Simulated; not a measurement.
`[SiH3][SiH2]CC=S` + `NN[SiH3]` → `NN([SiH3])[SiH3]` + `[SiH3]CC=S`  (cleavage of the Si–Si bond)

Calculated with an electronic-structure code (gas phase, PBE0-D4/def2-TZVP geometries, no zero-point term in ΔE). CCSD(T)/CBS is the MP2 limit (def2-TZVPP, def2-QZVPP) plus CCSD(T) − MP2 in def2-TZVPP, frozen cores. Functionals use def2-TZVPP. B3LYP here is the variant with VWN-RPA as its local correlation; programs differ in this. Each species was taken in one conformer, which may not be the lowest.

`[SiH3][SiH2]CC=S`:

Cartesian coordinates in Å:
```
Si -1.428 0.057 -1.488
Si -0.665 -0.675 0.600
C 1.224 -0.435 0.769
C 1.517 1.003 0.725
S 1.788 1.874 -0.609
H -1.413 1.537 -1.597
H -0.603 -0.540 -2.570
H -2.832 -0.416 -1.644
H -0.944 -2.128 0.779
H -1.341 0.065 1.701
H 1.677 -0.963 -0.073
H 1.529 -0.890 1.715
H 1.491 1.511 1.693
```

`NN[SiH3]`:

```xyz
9

N     1.019   -0.647    1.076
N    -0.120   -0.727    0.255
Si   -0.658    0.556   -0.746
H     1.831   -0.362    0.539
H     0.869    0.030    1.815
H    -0.474   -1.666    0.190
H     0.388    0.993   -1.719
H    -1.002    1.756    0.068
H    -1.854    0.066   -1.479
```

`NN([SiH3])[SiH3]`:

```xyz
12

N    -1.514    0.021   -0.471
N    -0.159    0.011   -0.007
Si    1.081   -0.328   -1.160
Si   -0.107    0.360    1.686
H    -1.625    0.721   -1.197
H    -1.752   -0.885   -0.862
H     2.396   -0.289   -0.476
H     1.044    0.673   -2.265
H     0.858   -1.667   -1.778
H    -0.864   -0.653    2.468
H    -0.682    1.701    1.976
H     1.325    0.333    2.088
```

`[SiH3]CC=S`:

Z-matrix (Å, degrees):
```
Si
C 1 1.901
H 1 1.482 2 109.2
H 1 1.486 2 108.7 3 -120.4
H 1 1.486 2 109.5 3 120.2
C 2 1.471 1 109.3 3 -64.8
H 2 1.095 1 106.6 3 174.6
H 2 1.092 1 107.4 3 56.5
S 6 1.614 2 126.3 1 96.4
H 6 1.094 2 114.7 1 -80.9
```

```tsv
level	ΔE (kJ/mol)	difference from CCSD(T)/CBS
PBE-D4	-29.5	21.2
r2SCAN-D4	-42.9	7.8
PBE0-D4	-33.6	17.1
B3LYP-D4	-48.0	2.7
ωB97X-V	-46.7	4.0
ωB97M-V	-51.9	-1.2
B2PLYP	-54.2	-3.5
PBE	-30.2	20.5
r2SCAN	-43.3	7.4
PBE0	-34.6	16.1
B3LYP	-49.1	1.6
HF/def2-TZVPP	-65.8	-15.1
MP2/def2-TZVPP	-59.4	-8.7
SCS-MP2/def2-TZVPP	-62.9	-12.2
CCSD/def2-TZVPP	-54.4	-3.7
CCSD(T)/def2-TZVPP	-52.9	-2.2
HF/def2-QZVPP	-67.5	-16.8
MP2/def2-QZVPP	-58.8	-8.1
SCS-MP2/def2-QZVPP	-62.2	-11.5
HF/CBS(def2)	-67.7	-17.0
MP2/CBS(def2)	-57.3	-6.6
CCSD/CBS(def2)	-52.2	-1.5
CCSD(T)/CBS	-50.7	0
```

Largest T1 diagnostic among the species: 0.016.

From PBE to PBE0 (25 % exact exchange), in def2-TZVPP and without D4, ΔE moves by −4.4 kJ/mol. In def2-TZVPP, CCSD(T) changes the Hartree–Fock value by +12.9 kJ/mol (the triples alone add +1.5 kJ/mol) and MP2 changes it by +6.4 kJ/mol.

CCSD(T)/CBS has its own doubt, a few kJ/mol and more with outer-core shells, so smaller differences from it don't rank the levels.

Wall-clock times of runs on species here (9 to 13 atoms): PBE-D4/def2-TZVPP single point (4 runs), 1.4 to 4.4 s each; B97M-V/def2-TZVPP single point (3 runs), 3.6 to 15 s each; r2SCAN-D4/def2-TZVPP single point (4 runs), 2.4 to 9 s each; wB97M-V/def2-TZVPP single point (4 runs), 4.8 to 22 s each; PBE0-D4/def2-TZVP relaxation (4 runs), 16 to 70 s each; PBE0-D4/def2-TZVP vibrational analysis (3 runs), 46 s to 3.3 min each. They ran on 2 to 4 threads of Arm Neoverse V1 or Intel Xeon Platinum 8581C (where recorded). Some hosts were shared with other jobs. The program was a development build.
